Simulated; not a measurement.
All-electron atom: Sg9+ in [Rn] 5f11.

Calculated with a radial shooting solver on a logarithmic mesh with Libxc functionals: non-relativistic Kohn-Sham, TPSS, spin-polarised, spherical densities, point nucleus; open shells are filled with parallel spins first (spin-orbit coupling, left out, can overturn this in heavy ions); meta-GGA in the generalised Kohn-Sham scheme; relativity is left out, which matters for an element this heavy.

Energy parts (eV):
total: -977045.12
kinetic: 976883.86
electron-nucleus: -2303696.87
Hartree: 364541.21
exchange-correlation: -14773.32

Orbitals (lengths in bohr, moments of r in powers of bohr; <r^-3> diverges for s and p1/2; r(max) is where P^2 peaks):
orbital,occ.,eigenvalue (eV),r(max),<r^-3>,<1/r>,<r>
1s down,1,-135024.1,0.009467,-,105.5,0.01425
1s up,1,-135024.1,0.009467,-,105.5,0.01425
2s up,1,-24220.71,0.05101,-,25.16,0.05933
2s down,1,-24220.66,0.05101,-,25.16,0.05933
2p up,3,-23543.88,0.03942,43770,25.21,0.04995
2p down,3,-23543.85,0.03942,43770,25.21,0.04995
3s up,1,-6506.674,0.1367,-,10.03,0.1461
3s down,1,-6505.740,0.1366,-,10.04,0.1461
3p up,3,-6166.008,0.1277,10210,10.01,0.1381
3p down,3,-6165.153,0.1277,10210,10.01,0.1381
3d up,5,-5531.538,0.09896,1888,9.973,0.1190
3d down,5,-5530.902,0.09895,1888,9.974,0.1190
4s up,1,-1877.769,0.2924,-,4.680,0.3039
4s down,1,-1877.528,0.2924,-,4.680,0.3038
4p up,3,-1712.483,0.2881,2830,4.611,0.3013
4p down,3,-1712.194,0.2881,2830,4.611,0.3012
4d up,5,-1403.089,0.2741,489.9,4.480,0.2932
4d down,5,-1402.677,0.2741,489.8,4.480,0.2931
4f up,7,-969.2668,0.2265,136.1,4.290,0.2725
4f down,7,-968.5305,0.2265,136.1,4.290,0.2724
5s up,1,-540.8644,0.5789,-,2.277,0.6011
5s down,1,-538.3288,0.5786,-,2.279,0.6008
5p up,3,-470.5089,0.5896,766.1,2.195,0.6175
5p down,3,-467.9181,0.5892,767.4,2.196,0.6172
5d up,5,-343.7533,0.6130,117.6,2.019,0.6573
5d down,5,-341.0851,0.6124,117.8,2.020,0.6573
5f up,7,-184.8326,0.6661,23.86,1.680,0.7663
5f down,4,-182.2425,0.6656,23.79,1.676,0.7686
6s up,1,-180.5288,1.161,-,1.070,1.220
6s down,1,-179.4095,1.164,-,1.063,1.225
6p up,3,-156.1981,1.226,170.1,0.9982,1.299
6p down,3,-155.2754,1.230,167.1,0.9919,1.305

The highest occupied level is 6p down at -155.28 eV. For comparison, the ionisation energy in NIST's Atomic Spectra Database is 170 eV (theoretical). In exact Kohn-Sham theory the highest level is minus the ionisation energy, but local and semilocal functionals leave it too shallow, through self-interaction and a potential that decays too fast; potentials with the right tail come closer. The density falls to 0.001 e/bohr^3 at r = 2.66 bohr. The spin density at the nucleus is 0.044 e/bohr^3 (1s 0.005, 2s -0.382, 3s -1.182, 4s -0.255, 5s -1.417, 6s 3.274).

Run time: the run behind this took 0.23 s on one thread (processor not recorded).
